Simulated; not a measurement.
Polarisability of neutral plutonium, [Rn] 5f6 7s2, at imaginary frequency. All-electron calculation, scalar-relativistic Kohn-Sham, PBE, spin-polarised, spherical densities, finite nucleus; open shells are filled with parallel spins first (spin-orbit coupling, left out, can overturn this in heavy ions); Fermi nuclear charge, rms radius 5.8948 fm. Program: a radial shooting solver on a logarithmic mesh with Libxc functionals. Response by self-consistent Sternheimer equations with the Hartree and adiabatic LDA kernel, the relativistic mass of each level held fixed and spin-orbit coupling left out.

| w (hartree) | alpha1(iw) (bohr^3) |
|---|---|
| 0.00266 | 152.5 |
| 0.0143 | 150.5 |
| 0.0360 | 140.9 |
| 0.0697 | 117.3 |
| 0.118 | 84.10 |
| 0.186 | 53.88 |
| 0.280 | 33.19 |
| 0.413 | 20.77 |
| 0.605 | 13.39 |
| 0.892 | 8.674 |
| 1.35 | 5.374 |
| 2.12 | 3.022 |
| 3.59 | 1.454 |
| 6.94 | 0.5339 |
| 17.5 | 0.1177 |

Static values: alpha1 = 152.5 bohr^3 (22.60 angstrom^3; uncoupled 314.8). Recommended static value: 132 bohr^3 (Schwerdtfeger and Nagle, 2023 table).

Timing: the run behind this took 2.1 s (wall time) on one thread (processor not recorded).
